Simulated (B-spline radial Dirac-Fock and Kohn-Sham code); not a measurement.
# Fr⁺: non-radiative channels of the 4d5/2 vacancy

System: Fr⁺, [Xe] 4f14 5d10 6s2 6p6, inside a Watson sphere of charge -1 and radius 1.6 Å (a model of the Madelung potential; inside it an electron's potential energy is raised by 9.0 eV).

Calculated with a radial finite-basis atomic code, using one-electron (LDA, Dirac) transition rates at Dirac-Fock energies. Kinetic energies are configuration averages from the vacuum level; the two-hole energies are estimated from single-hole states.

```csv
transition,kinetic energy (eV),width (meV),share (%)
N5-N7N7,31.58,194,3.1
N5-N6O1,49.39,82.1,1.3
N5-N7O1,56.77,726,11.7
N5-N7O2,113.7,754,12.2
N5-N6O3,143.5,101,1.6
N5-N7O3,150.9,728,11.7
N5-N6O5,235.1,646,10.4
N5-N7O4,237.1,650,10.5
N5-N7O5,242.6,1200,19.4
N5-O1O5,258.2,87.7,1.4
N5-N7P1,275.7,123,2.0
N5-N7P2,292.9,101,1.6
N5-N7P3,298.7,92.3,1.5
N5-O3O5,351.4,90.0,1.5
N5-O4O5,435.0,82.7,1.3
N5-O5O5,440.3,92.4,1.5
```

Coster-Kronig rates are the weakest part of this model and often come out 1.5 to 2.5 times too large. The listed channels hold 93 % of the non-radiative rate. Summed by principal shells, of 6.20 eV in all: NNO 80.3 %, NOO 8.6 %, NNP 5.6 %, NNN 4.7 %, NOP 0.7 %.
